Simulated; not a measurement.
The numbers below are computed, except where a source is named.
V V, 19 electrons, occupied as [Ar] 3d1.

Code: a radial shooting solver on a logarithmic mesh with Libxc functionals. Model: scalar-relativistic Kohn-Sham, LDA (Slater exchange, Perdew-Wang correlation), spin-unpolarised, spherical densities, finite nucleus; Fermi nuclear charge, rms radius 3.6002 fm.

Energy parts (hartree):
part                       energy
total                  -943.46612
kinetic                 951.83947
electron-nucleus      -2209.10201
Hartree                 355.37548
exchange-correlation    -41.57907

Orbitals (lengths in bohr, moments of r in powers of bohr; <r^-3> diverges for s and p1/2; r(max) is where P^2 peaks):
[
 {"orbital": "1s", "occ.": "2", "eigenvalue (hartree)": "-198.7017", "<1/r>": "22.79", "r(max)": "0.04358", "<r^-3>": "-"},
 {"orbital": "2s", "occ.": "2", "eigenvalue (hartree)": "-24.18982", "<1/r>": "4.786", "r(max)": "0.2562", "<r^-3>": "-"},
 {"orbital": "2p", "occ.": "6", "eigenvalue (hartree)": "-20.57500", "<1/r>": "4.695", "r(max)": "0.2081", "<r^-3>": "309.8"},
 {"orbital": "3s", "occ.": "2", "eigenvalue (hartree)": "-4.51672", "<1/r>": "1.529", "r(max)": "0.8104", "<r^-3>": "-"},
 {"orbital": "3p", "occ.": "6", "eigenvalue (hartree)": "-3.54167", "<1/r>": "1.415", "r(max)": "0.8282", "<r^-3>": "40.60"},
 {"orbital": "3d", "occ.": "1", "eigenvalue (hartree)": "-2.03796", "<1/r>": "1.168", "r(max)": "0.8126", "<r^-3>": "3.762"},
 {"orbital": "4s", "occ.": "0", "eigenvalue (hartree)": "-1.42644", "<1/r>": "0.5947", "r(max)": "2.111", "<r^-3>": "-"},
 {"orbital": "4p", "occ.": "0", "eigenvalue (hartree)": "-1.17021", "<1/r>": "0.5362", "r(max)": "2.327", "<r^-3>": "7.523"}
]

The highest occupied level is 3d at -55.456 eV. Summed over all electrons, <r^2> = 10.74 bohr^2, which gives a Langevin (diamagnetic) susceptibility term of -8.51 x 10^-6 cm^3/mol.

Timing: the run behind this took 0.09 s of wall time on one thread (processor not recorded).
